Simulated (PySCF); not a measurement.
One of the candidates below gave these computed data.

All candidates are C4H5F3O2.

| technique | computed result |
| --- | --- |
| UV, strongest line | among the 8 lowest singlet transitions: S6 at 9.16 eV (135 nm, f = 0.050) [TDDFT CAM-B3LYP/def2-SVPD] |
| 13C NMR | chemical shifts (computed TMS as zero) by class: 132.2 (1 C), 78.3 (1 C), 56.8 (1 C), 52.1 (1 C) ppm [GIAO PBE0/pcSseg-1] |
| Rotational structure | rotational constants A, B, C: 2.228, 1.613, 1.253 GHz [GFN2-xTB] |
| Dipole | 1.83 D [CAM-B3LYP/def2-SVPD] |
| 1H NMR | chemical shifts (computed TMS as zero) by class: 3.75 (3 H), 2.94 (1 H), 2.82 (1 H) ppm [GIAO PBE0/pcSseg-1] |
| Triplet | lowest triplet excitation (Tamm–Dancoff): 8.00 eV [TDA CAM-B3LYP/def2-SVPD] |
| Polarisability | 56.7 au [CAM-B3LYP/def2-SVPD] |
| UV, first state | lowest singlet excitation: 8.42 eV (147 nm, f = 0.006) [TDDFT CAM-B3LYP/def2-SVPD] |
| NMR, other nuclei | isotropic shieldings of nuclei other than C and H, by class: 280 (1 O), 296 (1 O), 262 (3 F) ppm [GIAO PBE0/pcSseg-1] |

The electronic properties come from PySCF, for the isolated species, density fitting. Levels stand in brackets. The structure is a single GFN2-xTB conformer in the gas phase; no vibrational or solvent corrections. NMR values are class means; diastereotopic atoms form classes of their own.

**Question.** Which candidate is it?
A. `CC(=O)OCC(F)(F)F`
B. `CO[C@]1(C(F)(F)F)CO1`
C. `O=CCCOC(F)(F)F`

**Answer.** B. It is `CO[C@]1(C(F)(F)F)CO1`. Numbering: `[CH3:1][O:2][C@:3]1([C:4]([F:5])([F:6])[F:7])[CH2:8][O:9]1`. Its formula, C4H5F3O2, gives 1 degree of unsaturation: 1 ring and 0 π bonds in the structure found. 4 carbons fall into 4 classes; from least to most shielded: CF3 carbon [C4] (132.2 ppm), sp3 carbon bearing two oxygens [C3] (78.3 ppm), methoxy carbon [C1] (56.8 ppm), ring sp3 carbon bound to oxygen [C8] (52.1 ppm). Hydrogen classes from least to most shielded: 3 H on a methoxy carbon, C1 (3.75 ppm), 1 H on an sp3 carbon bound to oxygen, C8 (2.94 ppm), 1 H on an sp3 carbon bound to oxygen, C8 (2.82 ppm). The other shieldings belong to: 280 ppm, epoxide oxygen [O9]; 296 ppm, ether oxygen [O2]; 262 ppm, fluorine of a CF3 group [F5/F6/F7]. The optimised geometry has point group C1 and is an asymmetric top.

The others, at the same levels:
- `CC(=O)OCC(F)(F)F` fails: its computed 13C shifts are 175.4 (1 C), 132.1 (1 C), 62.7 (1 C), 22.1 (1 C) ppm, 1H shifts are 4.84 (2 H), 2.27 (3 H) ppm and rotational constant A is 3.386 GHz (against 2.228 GHz).
- `O=CCCOC(F)(F)F` fails: its computed 13C shifts are 202.9 (1 C), 130.8 (1 C), 66.4 (1 C), 48.4 (1 C) ppm, 1H shifts are 10.07 (1 H), 4.50 (2 H), 2.99 (2 H) ppm and rotational constant A is 4.068 GHz (against 2.228 GHz).

Each candidate is one conformer, not necessarily the lowest. The conformers computed, where there is a choice (atom-mapped SMILES and torsion angles):
- `[CH3:1][O:2][C@:3]1([C:4]([F:5])([F:6])[F:7])[CH2:8][O:9]1`: C1–O2–C3–C4 -85°, O2–C3–C4–F5 -175°
- `[CH3:1][C:2](=[O:3])[O:4][CH2:5][C:6]([F:7])([F:8])[F:9]`: C1–C2–O4–C5 176°, C2–O4–C5–C6 -106°, O4–C5–C6–F7 -66°
- `[O:1]=[CH:2][CH2:3][CH2:4][O:5][C:6]([F:7])([F:8])[F:9]`: O1–C2–C3–C4 0°, C2–C3–C4–O5 180°, C3–C4–O5–C6 180°, C4–O5–C6–F7 60°

Cost: 6 timed runs behind this (inputs of 14 atoms) took 27 s to 2 min of wall time each (median 59 s), on one thread of Arm Neoverse V2 or Intel Xeon Platinum 8259CL (where recorded). Of these: PBE0/pcSseg-1 NMR shielding (3 runs), 27 s to 2 min each; TDDFT PBE0/def2-SVPD, 55 s; TDDFT CAM-B3LYP/def2-SVPD, 64 s. This isn't a like-for-like benchmark. Some hosts were shared with other jobs.
